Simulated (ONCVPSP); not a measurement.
**tellurium: ONCV pseudisation with LDA (Perdew-Zunger), scalar-relativistic reference atom.**

- Element: tellurium (Te)
- Generator: ONCVPSP 4.0.1
- Type: optimised norm-conserving Vanderbilt (ONCV)
- Functional: LDA (Perdew-Zunger)
- Relativity: scalar-relativistic
- Frozen core: [Kr]
- Valence charge: 16
- Reference configuration: 4d10 5s2 5p3.5 (charge +0.5)
- Partial waves: 5s: rc 1.45 bohr, ncon 4, nbas 7, qcut 4.9 1/bohr, 3 projectors, debl 3.6 Ha; 5p: rc 1.95 bohr, ncon 5, nbas 9, qcut 5 1/bohr, 2 projectors, debl 1 Ha; 4d: rc 1.30 bohr, ncon 4, nbas 9, qcut 10.5 1/bohr, 2 projectors, debl 0.4 Ha
- Local potential: polynomial inside 1.10 bohr (lpopt 5, dvloc0 6 Ha)
- Core correction: none

All-electron outer shells of the reference configuration (LDA (Perdew-Zunger), scalar-relativistic, ld1.x):

| shell | level (eV) | outermost node (bohr) | outermost maximum (bohr) |
| --- | --- | --- | --- |
| 4s | -168.35 | 0.38 | 0.70 |
| 4p | -118.55 | 0.38 | 0.74 |
| 4d | -46.04 | 0.36 | 0.81 |
| 5s | -19.41 | 0.91 | 1.77 |
| 5p | -9.87 | 1.00 | 2.11 |

Q: Is a potential produced?

A: No. ONCVPSP 4.0.1 stopped with "optimize: ERROR ps0norm > uunorm, code will stop": the continuity conditions at rc already need more norm inside rc than the all-electron wave has, so norm conservation cannot be met. It happened in the s channel.

Cost: the ONCVPSP run behind this lasted 0.23 s of wall time on one thread (processor not recorded).
